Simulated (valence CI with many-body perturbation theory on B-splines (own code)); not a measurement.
## Pa XXVII: magnetic and hyperfine properties of the levels

Computed by valence CI with perturbative core correlation (CI+MBPT): five valence electrons over a frozen Dirac-Fock core [Kr] 4d10 4f14, a basis of 11 s, 11 p, 10 d, 8 f, 5 g, 2 h functions for each j, with the one-electron correlation potential Σ1, the two-electron term Σ2, the three-electron term Σ3, Breit, model QED; selected CI, second order for the rest, scaled by the run's own slope (own B-spline code, finite nucleus).

The last digits are not significant, and no measured levels were compared; by estimate large intervals hold to a few tenths of a per cent, small ones and those within an open d or f shell to about a per cent. The list stops below the first excitations out of the core.

A/g_I is the dipole constant over the nuclear g factor μ/I (μ in nuclear magnetons, uniformly magnetised nucleus), B/Q the quadrupole constant per barn. Both hold the static response of the core; the bare values leave it out. Large factors of s and p1/2 electrons are usually good to 5 to 10 %; those of open d and f shells near neutrality can be off by tens of per cent, and small factors of p3/2, d and f electrons come from cancelling terms and can be off by a factor of two or in sign, in half-filled shells by more. B is blank for J = 1/2, where it vanishes, and for nearly pure S terms. Energies count from the lowest level.

Levels are named by their leading jj configuration (3d3/2^4 stands for four electrons in 3d with j = 3/2), which in mixed levels can hold well under half, so a name can repeat and another be missing.

```tsv
Level	E (cm⁻¹)	g	A/g_I (MHz)	A/g_I bare	B/Q (MHz/b)	B/Q bare
(5s^2 5p1/2^2 5p3/2) J=3/2	0	1.362	26400	23900	56300	53200
(5s^2 5p1/2 5p3/2^2) J=3/2	478990	1.459	-42400	-42200	7360	7000
(5s^2 5p1/2 5p3/2^2) J=5/2	504930	1.198	97400	92500	-210	-180
(5s^2 5p1/2 5p3/2^2) J=1/2	537970	0.662	378000	363000		
(5s^2 5p1/2^2 5d3/2) J=3/2	809720	0.791	10700	10200	8100	6980
(5s^2 5p1/2^2 5d5/2) J=5/2	921320	1.256	39600	37600	354	-515
(5s 5p1/2^2 5p3/2^2) J=5/2	1008100	1.430	209000	200000	23900	22600
(5s^2 5p3/2^3) J=3/2	1022200	1.308	28000	25700	-64000	-60600
(5s 5p1/2^2 5p3/2^2) J=1/2	1068900	2.099	1090000	1050000		
(5s 5p1/2^2 5p3/2^2) J=3/2	1076800	1.179	-177000	-171000	-13500	-12900
```

Question: Take the isotope of mass number 231, with I = 3/2, μ = 1.99 μN and Q = -1.72 b. What is the hyperfine structure of (5s^2 5p1/2^2 5d3/2) J=3/2?

Answer: From the table A = 14200 MHz, B = -13900 MHz. Shifts from the centre of gravity in MHz: F = 0: -70600, F = 1: -42500, F = 2: -225, F = 3: 28500.

The run behind this needed 2.9 min on one thread of Intel Xeon Platinum 8259CL (Skylake/Cascade Lake). The host was shared with other jobs, which can slow a run.
